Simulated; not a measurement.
Results of a calculation; reference values are marked as such.
The actinium ion Ac3+, 86 electrons, occupied as [Rn] (the NIST ground configuration). Level of theory: Dirac Kohn-Sham, PBEsol, spin-unpolarised, spherical densities, finite nucleus; Fermi nuclear charge, rms radius 5.6697 fm (a radial shooting solver on a logarithmic mesh with Libxc functionals).

Spin-orbit splittings of the eigenvalues, e(l+1/2) - e(l-1/2), with zeta = 2 splitting/(2l+1) and mean radii in bohr:

\begin{tabular}{lrrrrr}
shell & occ. & splitting (eV) & zeta (eV) & <r> j=l-1/2 & <r> j=l+1/2 \\ \hline
2p & 6 & 3248 & 2165 & 0.04833 & 0.05815 \\
3p & 6 & 741.5 & 494.3 & 0.1455 & 0.1633 \\
3d & 10 & 153.1 & 61.22 & 0.1411 & 0.1463 \\
4p & 6 & 190.0 & 126.7 & 0.3366 & 0.3725 \\
4d & 10 & 35.24 & 14.10 & 0.3710 & 0.3820 \\
4f & 14 & 8.878 & 2.536 & 0.3761 & 0.3817 \\
5p & 6 & 42.75 & 28.50 & 0.7477 & 0.8279 \\
5d & 10 & 6.192 & 2.477 & 0.9444 & 0.9740 \\
6p & 6 & 7.077 & 4.718 & 1.776 & 1.982 \\
\end{tabular}

The run behind this took 0.15 s (wall time) on one thread (processor not recorded).
